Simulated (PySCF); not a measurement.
**SMILES [AsH2][SiH2]c1cccs1, C4H7AsSSi**

Molfile (atoms numbered from 1):
```
C4H7AsSSi
     RDKit          3D

 14 14  0  0  0  0  0  0  0  0999 V2000
    3.2025   -0.0365    0.5717 As  0  0  0  0  0  3  0  0  0  0  0  0
    1.6072   -0.1179   -1.1341 Si  0  0  0  0  0  4  0  0  0  0  0  0
   -0.1359    0.0866   -0.4664 C   0  0  0  0  0  0  0  0  0  0  0  0
   -0.9841   -0.8624    0.0233 C   0  0  0  0  0  0  0  0  0  0  0  0
   -2.1989   -0.3405    0.5168 C   0  0  0  0  0  0  0  0  0  0  0  0
   -2.2622    1.0109    0.4058 C   0  0  0  0  0  0  0  0  0  0  0  0
   -0.8407    1.6634   -0.3044 S   0  0  0  0  0  0  0  0  0  0  0  0
    2.3799   -0.9207    1.4647 H   0  0  0  0  0  0  0  0  0  0  0  0
    2.5573    1.1649    1.1975 H   0  0  0  0  0  0  0  0  0  0  0  0
    1.6381   -1.4155   -1.8288 H   0  0  0  0  0  0  0  0  0  0  0  0
    1.8221    0.9513   -2.1204 H   0  0  0  0  0  0  0  0  0  0  0  0
   -0.7432   -1.9117    0.0227 H   0  0  0  0  0  0  0  0  0  0  0  0
   -2.9856   -0.9428    0.9361 H   0  0  0  0  0  0  0  0  0  0  0  0
   -3.0571    1.6704    0.6932 H   0  0  0  0  0  0  0  0  0  0  0  0
  1  2  1  0
  2  3  1  0
  3  4  2  0
  4  5  1  0
  5  6  2  0
  6  7  1  0
  7  3  1  0
  1  8  1  0
  1  9  1  0
  2 10  1  0
  2 11  1  0
  4 12  1  0
  5 13  1  0
  6 14  1  0
M  END
```

Computed, not measured: GIAO BHandHLYP/pcSseg-1 magnetisability, rotational g tensor and spin-rotation constants, non-relativistic, gas phase (PySCF 2.14.0). Geometry: GFN2-xTB.

The calculation is non-relativistic, which matters for the atoms heavier than Zn.

Task: Give the nuclear spin-rotation constants along the inertial axes (H = +C I·J) beside the isotropic shieldings.

Result: Rotational constants 2.8733, 0.5396, 0.5289 GHz. A star marks the isotopologue with that one atom substituted, in its own axes.
| atom | isotope | Caa (kHz) | Cbb (kHz) | Ccc (kHz) | mean (kHz) | σ (ppm) |
| --- | --- | --- | --- | --- | --- | --- |
| As1 | 75As | 2.910 | 0.520 | 0.582 | 1.337 | 1896.8 |
| H8 | 1H | -0.256 | -0.021 | -0.040 | -0.106 | 30.1 |
| H9 | 1H | -0.221 | -0.039 | -0.029 | -0.096 | 30.0 |
| H10 | 1H | -0.251 | -0.008 | -0.015 | -0.091 | 26.9 |
| H11 | 1H | -0.261 | 0.006 | -0.029 | -0.095 | 27.1 |
| H12 | 1H | -0.198 | 0.036 | -0.050 | -0.070 | 24.5 |
| H13 | 1H | -0.053 | 0.002 | -0.045 | -0.032 | 24.7 |
| H14 | 1H | 0.102 | -0.035 | -0.036 | 0.010 | 24.4 |
| Si2 | 29Si* | -1.551 | -0.325 | -0.292 | -0.723 | 405.6 |
| C3 | 13C* | 1.171 | 0.228 | 0.111 | 0.503 | 35.1 |
| C4 | 13C* | 1.048 | 0.230 | 0.107 | 0.461 | 44.3 |
| C5 | 13C* | 1.088 | 0.199 | 0.108 | 0.465 | 52.9 |
| C6 | 13C* | 1.214 | 0.194 | 0.118 | 0.509 | 40.8 |
| S7 | 33S* | 1.027 | 0.244 | 0.163 | 0.478 | 249.1 |

For the geometry as given, no vibrational averaging.

Task: How do the rotational constants and the g tensor change when H8, H9, H10, H11, H12, H13, H14 are replaced by deuterium?

Result: Constants 2.4733, 0.5109, 0.5007 GHz; g -0.0254, -0.0091, 0.0018, against -0.0290, -0.0097, 0.0018 before.

The PySCF run behind this (14 atoms in its input) took 81 s of wall time on one thread of Arm Neoverse N1, with a peak memory of 1 GiB. The host was shared with other jobs.
